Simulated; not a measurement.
`F[CH2][SnH2][Cl]` + `[SH][SnH2][Cl]` → `FC[S][SnH2][Cl]` + `[Cl][SnH3]`  (substitution at a C–Sn bond)

Gas-phase electronic energies from the program, PBE0-D4/def2-TZVP geometries. CCSD(T)/CBS adds triple-zeta CCSD(T) − MP2 to the extrapolated MP2 energy (def2 sets, frozen cores). DFT in def2-TZVPP. B3LYP here is the variant with VWN-RPA as its local correlation; programs differ in this. Elements past krypton have def2 core potentials. For Sn outer-core shells are correlated without core-valence functions, which leaves a few kJ/mol of doubt a bond. One conformer a species, not always the lowest.

`F[CH2][SnH2][Cl]`:

Cartesian coordinates in Å:
```
F 0.841 1.590 1.059
C 1.003 0.608 0.102
Sn -0.881 -0.396 -0.261
Cl -0.825 -2.334 1.044
H 1.733 -0.121 0.462
H 1.376 1.071 -0.815
H -1.038 -0.935 -1.872
H -2.209 0.517 0.280
```

`[SH][SnH2][Cl]`:

Cartesian coordinates in Å:
```
S 0.482 -1.242 1.373
Sn -0.437 0.325 -0.172
Cl 0.015 -0.398 -2.344
H 1.743 -0.827 1.165
H 0.321 1.839 -0.037
H -2.123 0.303 0.015
```

`FC[S][SnH2][Cl]`:

```xyz
9

F    -0.032   -2.090   -0.307
C    -0.435   -1.067   -1.131
S    -1.465    0.141   -0.276
Sn    0.186    1.056    1.195
Cl    1.987    1.630   -0.177
H    -1.055   -1.483   -1.928
H     0.455   -0.593   -1.547
H     0.804   -0.075    2.299
H    -0.445    2.481    1.872
```

`[Cl][SnH3]`:

```xyz
5

Cl    0.230   -1.582   -1.436
Sn   -0.020    0.136    0.123
H     1.074    1.353   -0.338
H     0.356   -0.544    1.636
H    -1.641    0.637    0.015
```

| level | ΔE (eV) |
| --- | --- |
| PBE-D4 | 0.06 |
| ωB97X-V | 0.06 |
| B2PLYP | 0.11 |
| PBE | 0.09 |
| B3LYP | 0.12 |
| SCS-MP2/def2-QZVPP | 0.11 |
| HF/CBS(def2) | 0.10 |
| MP2/CBS(def2) | 0.11 |

(1) What does CCSD(T)/CBS give? (Best estimate.)

Largest T1 diagnostic among the species: 0.012.

## Answers

(1) The program gave: +0.12 eV. The listed levels differ from it by -0.06, -0.06, -0.01, -0.03, 0.00, -0.01, -0.02, -0.01 eV.

The D4 term adds −0.05 eV with B3LYP and −0.02 eV with PBE0; it sums over pairs of atoms, weighted by their polarisabilities, and B3LYP, whose exchange is more repulsive, gets the larger term.

CCSD(T)/CBS has its own doubt, a few kJ/mol and more with outer-core shells, so smaller differences from it don't rank the levels.

Wall times of runs on species here (5 to 9 atoms): PBE-D4/def2-TZVPP single point (4 runs), 1.1 to 4.9 s each on 2 to 4 threads; PBE0-D4/def2-TZVPP single point (4 runs), 1.1 to 7 s each on 2 to 4 threads; wB97X-V/def2-TZVPP single point (4 runs), 2.9 to 16 s each on 2 to 4 threads; PBE0-D4/def2-TZVP relaxation (4 runs), 5.5 to 91 s each on 2 to 4 threads; PBE0-D4/def2-TZVP vibrational analysis (2 runs), 15 to 69 s each on 2 threads; CCSD(T)/def2-TZVPP single point (4 runs), 5.5 s to 8 min each on 2 to 4 threads. They ran on Arm Neoverse N1 or Arm Neoverse V1 (where recorded). Some hosts were shared, and the program was a development build.
